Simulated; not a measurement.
Np II, 92 electrons, occupied as [Rn] 5f4 6d1 7s1.

All-electron calculation, scalar-relativistic Kohn-Sham, LDA (Slater exchange, VWN5 correlation), spin-polarised, spherical densities, finite nucleus; open shells are filled with parallel spins first (spin-orbit coupling, left out, can overturn this in heavy ions); Fermi nuclear charge, rms radius 5.7436 fm. Program: a radial shooting solver on a logarithmic mesh with Libxc functionals.

Energy parts (hartree):
part                       energy
total                 -28733.9929
kinetic                33887.6878
electron-nucleus      -72815.7927
Hartree                10660.9577
exchange-correlation    -466.8457

Orbitals (lengths in bohr, moments of r in powers of bohr; r(max) is where P^2 peaks):
| orbital | occ. | eigenvalue (hartree) | <r^4> | <r^2> | r(max) |
|---|---|---|---|---|---|
| 1s up | 1 | -4371.082 | 1.854e-07 | 0.0002543 | 0.007980 |
| 1s down | 1 | -4371.082 | 1.854e-07 | 0.0002543 | 0.007980 |
| 2s up | 1 | -821.0433 | 0.00002525 | 0.003793 | 0.04755 |
| 2s down | 1 | -821.0420 | 0.00002525 | 0.003793 | 0.04755 |
| 2p up | 3 | -680.4018 | 0.00002318 | 0.003406 | 0.04072 |
| 2p down | 3 | -680.4006 | 0.00002318 | 0.003406 | 0.04072 |
| 3s up | 1 | -208.2497 | 0.0008903 | 0.02429 | 0.1347 |
| 3s down | 1 | -208.2359 | 0.0008903 | 0.02429 | 0.1347 |
| 3p up | 3 | -169.2928 | 0.001068 | 0.02613 | 0.1376 |
| 3p down | 3 | -169.2786 | 0.001068 | 0.02613 | 0.1376 |
| 3d up | 5 | -135.8733 | 0.0008253 | 0.02177 | 0.1125 |
| 3d down | 5 | -135.8616 | 0.0008251 | 0.02177 | 0.1125 |
| 4s up | 1 | -53.57760 | 0.01791 | 0.1119 | 0.2996 |
| 4s down | 1 | -53.56680 | 0.01791 | 0.1119 | 0.2996 |
| 4p up | 3 | -40.84666 | 0.02498 | 0.1310 | 0.3206 |
| 4p down | 3 | -40.83661 | 0.02497 | 0.1309 | 0.3207 |
| 4d up | 5 | -28.18176 | 0.03129 | 0.1427 | 0.3236 |
| 4d down | 5 | -28.17074 | 0.03126 | 0.1426 | 0.3236 |
| 4f up | 7 | -14.82055 | 0.03544 | 0.1412 | 0.2801 |
| 4f down | 7 | -14.80536 | 0.03534 | 0.1411 | 0.2801 |
| 5s up | 1 | -12.20364 | 0.3184 | 0.4767 | 0.6205 |
| 5s down | 1 | -12.15498 | 0.3165 | 0.4753 | 0.6200 |
| 5p up | 3 | -8.23431 | 0.5273 | 0.6078 | 0.6901 |
| 5p down | 3 | -8.17252 | 0.5233 | 0.6055 | 0.6892 |
| 5d up | 5 | -4.10137 | 1.079 | 0.8450 | 0.7797 |
| 5d down | 5 | -4.02593 | 1.070 | 0.8412 | 0.7780 |
| 6s up | 1 | -2.09980 | 7.568 | 2.296 | 1.315 |
| 6s down | 1 | -2.01569 | 7.672 | 2.310 | 1.316 |
| 6p up | 3 | -1.14239 | 18.77 | 3.540 | 1.573 |
| 6p down | 3 | -1.06772 | 19.23 | 3.578 | 1.578 |
| 5f up | 4 | -0.42037 | 13.01 | 2.395 | 1.021 |
| 7s up | 1 | -0.37404 | 311.0 | 14.63 | 3.231 |
| 5f down | 0 | -0.33747 | 14.79 | 2.487 | 1.018 |
| 7s down | 0 | -0.32366 | 375.6 | 15.89 | 3.297 |
| 6d up | 1 | -0.31887 | 154.8 | 9.534 | 2.302 |
| 6d down | 0 | -0.26070 | 196.5 | 10.47 | 2.327 |

The highest occupied level is 6d up at -8.677 eV. The configuration is held as typed, so some empty levels lie below it. The electron density at the nucleus is 7.433e+06 e/bohr^3 (large components only).

The run behind this took 0.34 s (wall time) on one thread (processor not recorded).
